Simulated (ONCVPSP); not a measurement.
Pseudopotential generation for copper: ONCV, PBE, scalar-relativistic.

- Element: Cu (Z = 29)
- Generator: ONCVPSP 4.0.1
- Type: optimised norm-conserving Vanderbilt (ONCV)
- Functional: PBE
- Relativity: scalar-relativistic
- Frozen core: [Ar]
- Valence charge: 11
- Reference configuration: 3d10 4s1
- Partial waves: 4s: rc 1.70 bohr, ncon 4, nbas 7, qcut 4.9 1/bohr, 2 projectors, debl 1 Ha; p scattering state at 0.18 Ha: rc 1.45 bohr, ncon 5, nbas 9, qcut 6.3 1/bohr, 3 projectors, debl 2.4 Ha; 3d: rc 1.50 bohr, ncon 3, nbas 8, qcut 11.5 1/bohr, 1 projector
- Local potential: polynomial inside 1.10 bohr (lpopt 4, dvloc0 1 Ha)
- Core correction: Teter function fitted to the true core (icmod 2), fcfact 0.55

All-electron outer shells of the reference configuration (PBE, scalar-relativistic, ld1.x):

```json
{"shell": "3p", "level (eV)": "-72.14", "outermost node (bohr)": "0.26", "outermost maximum (bohr)": "0.62"}
{"shell": "3d", "level (eV)": "-5.04", "outermost node (bohr)": "–", "outermost maximum (bohr)": "0.60"}
{"shell": "4s", "level (eV)": "-4.61", "outermost node (bohr)": "0.89", "outermost maximum (bohr)": "2.27"}
```

Question: Does the generator finish with these settings?

Answer: No. ONCVPSP 4.0.1 stopped with "optimize: ERROR ps0norm > uunorm, code will stop": the continuity conditions at rc already need more norm inside rc than the all-electron wave has, so norm conservation cannot be met. It happened in the p channel.

Timing: the ONCVPSP run behind this lasted 0.6 s of wall time on one thread (processor not recorded). Launch command: `oncvpsp.x < Cu.dat > Cu.out`.
